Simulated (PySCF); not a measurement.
**Does the structure fit the spectrum?**

A compound C₅H₉ClOSi₂ gives the data below (simulated from a calculation) and was assigned the structure `[SiH3]OC1=C(Cl)C=C[SiH2]C1`.

¹³C{¹H} NMR (computed): δ 156.6 (CH), 150.4 (C), 99.5 (CH), 89.0 (C), 51.2 (CH3).

¹H NMR (300 MHz, computed): δ 7.12 (t, 1H), 5.40 (s, 2H), 5.24 (d, 2H), 3.72 (s, 3H), 3.49 (s, 1H).

How the numbers were obtained: NMR shieldings at PBE0/pcSseg-1/GIAO, coordinates at the GFN2-xTB level, in PySCF (gas phase, relativity neglected, one conformer, rapidly exchanging positions averaged).

Scale: ¹H (σ = 31.72 ppm) and ¹³C (σ = 186.93 ppm) vs TMS (reference shieldings calculated alike).

Task: Compare with the shifts computed for the proposed structure, pairing carbons in order of shift.

Result: Atom-mapped SMILES (the numbers label the heavy atoms): `[SiH3:1][O:2][C:3]1=[C:4]([Cl:5])[CH:6]=[CH:7][SiH2:8][CH2:9]1`. Hydrogens are named by the atom that carries them.

```json
{"atom": "C3", "computed for proposal": "156.3", "given list": "156.6", "difference": "-0.3"}
{"atom": "C6", "computed for proposal": "155.5", "given list": "150.4", "difference": "+5.1"}
{"atom": "C4", "computed for proposal": "118.1", "given list": "99.5", "difference": "+18.6"}
{"atom": "C7", "computed for proposal": "114.5", "given list": "89.0", "difference": "+25.5"}
{"atom": "C9", "computed for proposal": "17.1", "given list": "51.2", "difference": "-34.1"}
```

The rms difference is 20.9 ppm and the largest -34.1 ppm at C9 (allylic sp3 CH2 bonded to Si). The carbon types in order of shift don't match either: C, CH, C, CH, CH2 for the proposal against CH, C, CH, C, CH3 in the data. The proposal doesn't fit.

Task: Which isomer fits?

Result: SMILES C(=C(\C#C)[SiH2]Cl)/[SiH2]OC.

1. Carbon types of the structure: 2 × C, 2 × CH, 1 × CH3, leaving 4 H on heteroatoms.
2. δC 156.6: alkene CH; the olefinic region.
3. δC 150.4: fully substituted alkene carbon; as expected for a trigonal carbon in a double bond.
4. δC 99.5: terminal alkyne carbon; sp carbons lie upfield of alkene carbons because the cylindrical π system leaves one tensor component strongly shielded.
5. δC 89.0: alkyne carbon; the triple bond shields along its axis, which puts it between sp3 and sp2 carbons.

The data come from this structure; uniqueness wasn't tested.

Shifts are as computed. Against solution values, carbons near 30 ppm lie about +3 ppm off and those near 130 ppm about +5 ppm. Of 1211 compounds with measured shifts, 218 miss one by over three times the rms of a fit or turn the order of signals round; such compounds aren't used in these exercises. No couplings were computed; multiplicities are counted from neighbouring protons, with m where these are inequivalent, close in shift, in a saturated or five-membered ring or joined by F or P, and br s for small geminal =CH2 splittings.

Of two timed runs behind this (PBE0/pcSseg-1 NMR shielding; inputs of 18 atoms), the shorter took 76 s of wall time and the longer 2.2 min, on one thread of Arm Neoverse N1 or Intel Xeon at 2.5 GHz. The hosts were shared with other jobs, which can slow a run.
